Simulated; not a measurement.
The numbers below are computed, except where a source is named.
Species: Sg14+. Configuration: [Rn] 5f6 (the NIST ground configuration).

Code: a radial shooting solver on a logarithmic mesh with Libxc functionals. Model: scalar-relativistic Kohn-Sham, LDA (Slater exchange, Perdew-Wang correlation), spin-polarised, spherical densities, point nucleus; open shells are filled with parallel spins first (spin-orbit coupling, left out, can overturn this in heavy ions).

Energy parts (Ry):
| part | energy |
|---|---|
| total | -80901.7281 |
| kinetic | 103603.0917 |
| electron-nucleus | -210631.5710 |
| Hartree | 27293.7614 |
| exchange-correlation | -1167.0102 |

Orbitals (lengths in bohr, moments of r in powers of bohr; <r^-3> diverges for s and p1/2):
orbital  occ.  eigenvalue (Ry)  <r^-3>      <r>
1s down     1        -12252.73       -  0.01082
1s up       1        -12252.73       -  0.01082
2s up       1        -2446.494       -  0.04543
2s down     1        -2446.486       -  0.04543
2p up       3        -1902.954   89340  0.04467
2p down     3        -1902.946   89340  0.04467
3s up       1        -661.1234       -   0.1181
3s down     1        -661.0082       -   0.1181
3p up       3        -515.0644   22960   0.1263
3p down     3        -514.9402   22970   0.1263
3d up       5        -417.5681    2177   0.1160
3d down     5        -417.4648    2177   0.1160
4s up       1        -198.1155       -   0.2523
4s down     1        -198.0307       -   0.2523
4p up       3        -150.7595    6511   0.2795
4p down     3        -150.6801    6511   0.2795
4d up       5        -113.6196   577.9   0.2884
4d down     5        -113.5313   578.0   0.2883
4f up       7        -77.62790   135.3   0.2755
4f down     7        -77.50739   135.3   0.2753
5s up       1        -64.18940       -   0.5006
5s down     1        -63.86279       -   0.4998
5p up       3        -48.42714    1842   0.5700
5p down     3        -48.04152    1851   0.5693
5d up       5        -34.90926   146.6   0.6376
5d down     5        -34.50421   147.0   0.6376
6s up       1        -25.07403       -   0.9658
6s down     1        -24.79553       -   0.9710
5f up       6        -22.06701   26.49   0.7390
5f down     0        -21.67694   26.36   0.7420
6p up       3        -19.96690   511.5    1.119
6p down     3        -19.76993   499.8    1.126
6d up       0        -15.30740   38.60    1.306
6d down     0        -15.17881   37.70    1.315
7s up       0        -13.09195       -    1.690
7s down     0        -13.01953       -    1.697
7p up       0        -11.01574   202.3    1.923
6f up       0        -10.96213   6.930    1.600
7p down     0        -10.95881   200.3    1.931
6f down     0        -10.88676   6.852    1.612

The highest occupied level is 6p down at -268.98 eV. The configuration is held as typed, so some empty levels lie below it. For comparison, the ionisation energy in NIST's Atomic Spectra Database is 306 eV (theoretical). In exact Kohn-Sham theory the highest level is minus the ionisation energy, but local and semilocal functionals leave it too shallow, through self-interaction and a potential that decays too fast; potentials with the right tail come closer. Spin moment in Bohr magnetons: 6. The density falls to 0.001 e/bohr^3 at r = 2.31 bohr.

Timing: the calculation behind this took 0.39 s of wall time on one thread (processor not recorded).
